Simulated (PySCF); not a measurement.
Cost against size for one kind of job: GIAO PBE0/pcSseg-1 NMR shielding, non-relativistic, gas phase in PySCF; work: shieldings, ring-centre shieldings, charges and field gradients. Hardware: an Arm Neoverse N1 with one thread (shared host). Times come from a shared host and carry two figures at best. Peak memory is the resident size of the whole Python process, interpreter and libraries included.

| species (SMILES) | atoms | electrons | basis functions | SCF cycles | wall time | peak memory |
| --- | --- | --- | --- | --- | --- | --- |
| [SiH3][Se]C1=CC[SiH2]O1 | 15 | 96 | 197 | 13 | 69 s | 1.0 GiB |
| C[Se]C1=CO[SiH2][SiH2]1 | 15 | 96 | 197 | 12 | 68 s | 0.83 GiB |
| F[C@@H]1OC[C@@]12[C@H](F)[C@@H]2Br | 14 | 96 | 202 | 12 | 69 s | 0.84 GiB |
| C[Si@@H]1C[C@@H](C(=O)O)[Se]1 | 16 | 96 | 207 | 13 | 74 s | 1.0 GiB |
| FC[C@@H]1O[C@H](F)[C@H]1C[SiH3] | 19 | 80 | 210 | 14 | ? | ? |
| CB(C)[C@H]1C=C1[SiH2]CCl | 21 | 84 | 227 | 14 | 93 s | 1.1 GiB |
| [BH3-][O+]1CCC[C@H]1C1CC1 | 24 | 70 | 228 | 14 | 93 s | 1.0 GiB |
| C[C@@H]1C[C@@H](C)[AsH2+][GaH2-]1 | 21 | 108 | 237 | 12 | 1.9 min | 1.2 GiB |

**Question.** Estimate the withheld figures.

**Answer.** `FC[C@@H]1O[C@H](F)[C@H]1C[SiH3]`: 75 s, 0.94 GiB.

**Question.** Which species took longest, and how many times the shortest run?

**Answer.** `C[C@@H]1C[C@@H](C)[AsH2+][GaH2-]1`, at 1.9 min: about 1.7 times the shortest (68 s).
